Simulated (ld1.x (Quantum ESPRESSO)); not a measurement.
Wu–Cohen RRKJ dataset for Sr, fully relativistic all-electron reference.

Input for ld1.x (Quantum ESPRESSO) 7.5:

```
&input
   title='Sr', zed=38., rel=2, dft='WC', iswitch=3,
   config='[Kr] 4d0 5s2 5p0', rel_dist='average',
   nld=5, rlderiv=3.85, eminld=-2.0, emaxld=5.0, deld=0.02
 /
 &inputp
   pseudotype=2, tm=.false., lloc=-1, rcloc=3.40,
   nlcc=.true.,
   file_pseudopw='Sr.UPF', file_wfcaegen='ae.wfc', file_wfcncgen='nc.wfc', file_beta='beta', file_chi='chi'
 /
3
5S  1  0   2.00   0.00  3.35  3.35  0.0
5P  2  1   0.00   0.00  3.55  3.55  0.0
4D  3  2   0.00   0.00  2.95  2.95  0.0
 &test
   configts(1)='4d0 5s2 5p0'
 /
```

Command:

```bash
ld1.x < Sr.in > Sr.out
```

The program printed (shortened: banner, matrices, multipoles, cross overlaps and the repeated all-electron block are left out):

```
[... start of the log left out ...]

      Generating local potential from pseudized AE potential:
      Matching radius rcloc =   3.4000

      Local pseudo, rcloc= 3.362 Estimated cut-off energy=     2.08 Ry

      Computing core charge for nlcc:

       r > 2.68 : true rho core
       r < 2.68 : rho core = a sin(br)/r    a=   0.70  b=   1.02

      Integrated core pseudo-charge :   2.28

     Fully relativistic calculation: |psi|^2

     Wfc 5S LC norm =  0.99998058 SC norm =  0.00001809 missing  0.00000133

     Wfc 5P LC norm =  0.99998921 SC norm =  0.00001062 missing  0.00000017

     Wfc 5P LC norm =  0.99998955 SC norm =  0.00000844 missing  0.00000201

     Wfc 4D LC norm =  0.99996422 SC norm =  0.00003573 missing  0.00000005

     Wfc 4D LC norm =  0.99996516 SC norm =  0.00003266 missing  0.00000218
     Message from routine compute phi:
     negative determinant

      ld=   0.115671 f2ae -0.206606 faenor  0.281247
           0        1222        1221   100.72699530105017

 %%%%%%%%%%%%%%%%%%%%%%%%%%%%%%%%%%%%%%%%%%%%%%%%%%%%%%%%%%%%%%%%%%%%%%%%%%%%%%
     Error in routine compute_chi (1):
     n is too large
 %%%%%%%%%%%%%%%%%%%%%%%%%%%%%%%%%%%%%%%%%%%%%%%%%%%%%%%%%%%%%%%%%%%%%%%%%%%%%%

     stopping ...
```

The run stopped because the Bessel-function wave could not be built (negative determinant in compute_phi), and the routine for χ then failed on it.

The run took about 0.17 s on one core of a shared server CPU.
